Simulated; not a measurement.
`CC[O][InH2]` + `N=C=O` → `O=C=[N][InH2]` + ethanol at 500 K and 1 bar (ligand exchange at the In–O bond).

Program: an electronic-structure code. Geometries: PBE0-D4/def2-TZVP. ΔE: electronic, gas phase. CBS: MP2 limit from def2 TZ/QZ plus the TZ coupled-cluster correction, frozen cores. This one scheme is used for every species. def2 core potentials past Kr. For In outer-core shells are correlated without core-valence functions, which leaves a few kJ/mol of doubt a bond. One conformer a species, not always the lowest.

```tsv
species	CCSD(T)/CBS energy (Eh)	H − E (kJ/mol)	S (J/(mol·K))
`CC[O][InH2]`	-345.28422	258.7	413.5
`N=C=O`	-168.51995	77.7	264.2
`O=C=[N][InH2]`	-358.93890	100.6	373.4
`CCO`	-154.88256	240.4	310.3
```

H − E and S are ideal-gas, rigid-rotor, harmonic terms from PBE0-D4/def2-TZVP, for one conformer and one mirror image of each species. 1 Eh = 2625.50 kJ/mol, R = 8.31446 J/(mol·K).

**Question.** By hand: ΔE, ΔH, ΔS and ΔG.

**Answer.** ΔE = (-358.93890) + (-154.88256) − (-345.28422) − (-168.51995) = -0.01729 Eh = -45.4 kJ/mol. Δ(H − E) = 100.6 + 240.4 − 258.7 − 77.7 = 4.6, so ΔH = -40.8 kJ/mol. ΔS = 373.4 + 310.3 − 413.5 − 264.2 = 6.0 J/(mol·K). ΔG = -40.8 − 500 × (6.0)/1000 = -43.8 kJ/mol.

**Question.** By hand: the equilibrium constant, and the temperature at which ΔG would vanish if ΔH and ΔS stayed fixed.

**Answer.** log₁₀ K = −ΔG/(RT ln 10) = 4.6. ΔH and −TΔS have one sign here, so there is no such temperature.

The number of gas molecules stays the same, so ΔS is small and ΔH decides. A doubt of 5 kJ/mol in ΔE shifts log₁₀ K by 0.5 here. Other conformers and mirror images would add mixing entropy, several J/(mol·K) or more a flexible species. Modes under 60 cm⁻¹, often nearly free rotors, make the harmonic entropy too high. These are equilibria of isolated gas molecules and say nothing of rates. Largest T1 diagnostic: 0.018 (customary marks: 0.02 for closed shells, 0.045 for open ones).

ΔS is within the doubt of such terms, so its sign, and with it that verdict, could turn.

Wall times of runs on species here (4 to 11 atoms): PBE0-D4/def2-TZVP relaxation (4 runs), 13 to 29 s each; PBE0-D4/def2-TZVP vibrational analysis (4 runs), 16 s to 5.3 min each. They ran on 2 to 4 threads of Intel Xeon 6975P-C (where recorded). Some hosts were shared, and the program was a development build.
